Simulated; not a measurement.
`C[SiH2]C(F)S` + `CN[SiH3]` → `C[SiH2]N(C)[SiH3]` + `FCS`  (ligand exchange at the Si–C bond)

Isolated molecules relaxed with PBE0-D4/def2-TZVP; ΔE leaves out vibrations. CCSD(T)/CBS is the MP2 limit (def2-TZVPP, def2-QZVPP) plus CCSD(T) − MP2 in def2-TZVPP, frozen cores. Functionals use def2-TZVPP. B3LYP here is the variant with VWN-RPA as its local correlation; programs differ in this. HSE06 is defined as in plane-wave codes. Each species was taken in one conformer, which may not be the lowest.

```tsv
level	ΔE (kJ/mol)	difference from CCSD(T)/CBS
BLYP-D4	-65.7	5.5
B3LYP-D4	-69.4	1.8
B2PLYP	-70.1	1.1
PBE	-57.9	13.3
PBE0	-63.8	7.4
r2SCANh	-67.2	4.0
r2SCAN0	-69.2	2.0
HSE06	-63.8	7.4
BHLYP	-72.4	-1.2
CAM-B3LYP	-68.3	2.9
HF/def2-SVP	-76.5	-5.3
SCS-MP2/def2-TZVPP	-76.3	-5.1
CCSD/def2-TZVPP	-74.1	-2.9
HF/def2-QZVPP	-80.7	-9.5
SCS-MP2/def2-QZVPP	-75.7	-4.5
CCSD/CBS(def2)	-72.3	-1.1
CCSD(T)/CBS	-71.2	0
```

Largest T1 diagnostic among the species: 0.012.

The D4 term adds −3.7 kJ/mol with B3LYP and −2.2 kJ/mol with PBE0; it sums over pairs of atoms, weighted by their polarisabilities, and B3LYP, whose exchange is more repulsive, gets the larger term. From BLYP to BHLYP (50 % exact exchange), in def2-TZVPP and without D4, ΔE moves by −11.3 kJ/mol.

CCSD(T)/CBS has its own doubt, a few kJ/mol and more with outer-core shells, so smaller differences from it don't rank the levels.

Wall-clock times of runs on species here: PBE0-D4/def2-TZVP vibrational analysis (4 runs), 38 s to 3.7 min each. They ran on 2 to 4 threads of AMD EPYC 7R13 or Arm Neoverse V1 (where recorded), plus one NVIDIA H100 GPU for one of the runs. Some shared hosts and GPUs; development build.
